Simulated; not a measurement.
C$_{3}$F$_{3}$, charge -1, singlet, at a GFN2-xTB geometry of the parent state (a state made from the parent by changing its charge) (a gas-phase anion, which may not be bound at this level).

The program was given this input:
Input:
```yaml
crystal:
  periodic: [false, false, false]
  atoms:
    - {symbol: C, position_ang: [2.40424185, 0.02022529, 0.08481996]}
    - {symbol: C, position_ang: [1.21200987, 0.01019583, 0.04275885]}
    - {symbol: C, position_ang: [-0.26204028, -0.00220437, -0.00924460]}
    - {symbol: F, position_ang: [-0.70984126, -0.97704858, -0.80217770]}
    - {symbol: F, position_ang: [-0.78714150, -0.19345774, 1.20206903]}
    - {symbol: F, position_ang: [-0.73915819, 1.15169515, -0.47878081]}
basis:
  gaussian:
    orbitals: STO-3G
hamiltonian:
  xc: hf
total_charge: -1
```

Problem. Give the number of basis functions at the level HF/STO-3G.

Solution. 30

Problem. What is the computed total energy (HF/STO-3G)?

Solution. -406.0656 Eh

A gas-phase anion may not be bound at this level; its values then depend on the basis.
